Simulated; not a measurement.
1-butyl-3-methylimidazolium nonaflate (C12H15F9N2O3S) was relaxed with PBE-D4 (def2-SVP) in these states: charge -1 doublet, neutral singlet. The geometries follow in no particular order.

Single mean-field runs in def2-SVP are fitted with def2-universal-jkfit.

A:

```
atom    x (Å)    y (Å)    z (Å)
  C1  -2.3553  -2.1178   3.5914
  C2  -1.7985  -2.7030   2.2942
  C3  -0.4789  -2.0580   1.8661
  C4   0.1303  -2.6347   0.5877
  N5  -0.8082  -2.6576  -0.5257
  C6  -0.5870  -3.4182  -1.6718
  C7  -1.1917  -2.8056  -2.7346
  N8  -1.8171  -1.6476  -2.2838
  C9  -2.0968  -0.4875  -3.0960
 C10  -1.6175  -1.5308  -0.8769
 H11  -1.6513  -2.2570   4.4407
 H12  -3.3218  -2.5828   3.8792
 H13  -2.5274  -1.0255   3.4887
 H14  -1.6621  -3.8038   2.4044
 H15  -2.5335  -2.5607   1.4719
 H16  -0.6074  -0.9637   1.7249
 H17   0.2808  -2.1623   2.6734
 H18   1.0298  -2.0361   0.3098
 H19   0.4543  -3.6869   0.7581
 H20  -0.0418  -4.3681  -1.6297
 H21  -1.2772  -3.1351  -3.7768
 H22  -3.0367  -0.0005  -2.7508
 H23  -2.2363  -0.7984  -4.1511
 H24  -1.2746   0.2641  -3.0319
 H25  -1.2893  -0.5419  -0.5038
 O26   0.3478   1.5433  -2.0213
 S27   1.0924   0.7664  -0.9830
 O28   0.5058   0.8041   0.3963
 O29   1.6414  -0.5507  -1.4210
 C30   2.6755   1.7958  -0.7641
 F31   3.3753   1.3378   0.3106
 F32   3.4626   1.6437  -1.8685
 C33   2.4987   3.3322  -0.5897
 F34   2.0569   3.8787  -1.7443
 F35   3.7473   3.8590  -0.3327
 C36   1.5690   3.8191   0.5655
 F37   0.2776   3.6851   0.2040
 F38   1.8120   3.1181   1.6985
 C39   1.7783   5.3278   0.9315
 F40   0.7630   5.7312   1.7236
 F41   2.9261   5.5207   1.6030
 F42   1.7856   6.1070  -0.1660
```

B:

```xyz
42

C     4.741   -0.008    3.162
C     3.651    0.848    2.516
C     2.334    0.094    2.310
C     1.207    0.924    1.700
N     1.515    1.402    0.342
C     1.817    2.695   -0.033
C     1.849    2.721   -1.408
N     1.569    1.440   -1.844
C     1.306    1.024   -3.220
C     1.354    0.660   -0.768
H     4.425   -0.378    4.160
H     5.682    0.562    3.300
H     4.977   -0.897    2.541
H     3.459    1.748    3.143
H     4.015    1.235    1.537
H     2.504   -0.809    1.682
H     1.962   -0.290    3.284
H     0.265    0.343    1.601
H     0.998    1.827    2.305
H     1.966    3.490    0.702
H     2.035    3.543   -2.104
H     1.973    0.185   -3.498
H     1.495    1.880   -3.892
H     0.242    0.700   -3.267
H     0.991   -0.374   -0.782
O    -1.352   -0.044   -2.150
S    -1.613    0.310   -0.715
O    -1.050   -0.685    0.269
O    -1.363    1.739   -0.356
C    -3.483    0.122   -0.520
F    -3.786    0.185    0.797
F    -4.072    1.169   -1.150
C    -4.124   -1.168   -1.122
F    -4.043   -1.116   -2.469
F    -5.448   -1.140   -0.771
C    -3.545   -2.536   -0.641
F    -2.371   -2.768   -1.266
F    -3.357   -2.515    0.699
C    -4.482   -3.751   -0.952
F    -3.792   -4.889   -0.754
F    -5.551   -3.758   -0.142
F    -4.900   -3.722   -2.229
```

Problem. Judge from the bond lengths which geometry belongs to which state (an estimate).

Solution. A is the charge -1 doublet (N5–C10 1.431 Å, N8–C10 1.426 Å, N8–C9 1.444 Å); B is the neutral singlet (N5–C10 1.345 Å, N8–C10 1.346 Å, N8–C9 1.462 Å).

At PBE-D4/def2-SVP the highest occupied level of the relaxed charge -1 doublet lies above zero (up to 1.59 eV). By energy differences its removal costs 0.41 eV (each at its own geometry, to the charge 0 singlet, at PBE0-D4/def2-TZVP).

Of two timed runs behind this (PBE-D4/def2-SVP relaxation; inputs of 42 atoms), the shorter took 72 s of wall time and the longer 3 min, on one NVIDIA H100 GPU, with 2 threads of AMD EPYC 7R13. Launch command: `dft run in.yaml --threads 2 --pin off --events-out ev --progress --plain --max-ram 32768MiB --backend cuda --devices 0, --max-vram 18GiB`. The hosts and some GPUs were shared, so the times are rough. The program was a development build.
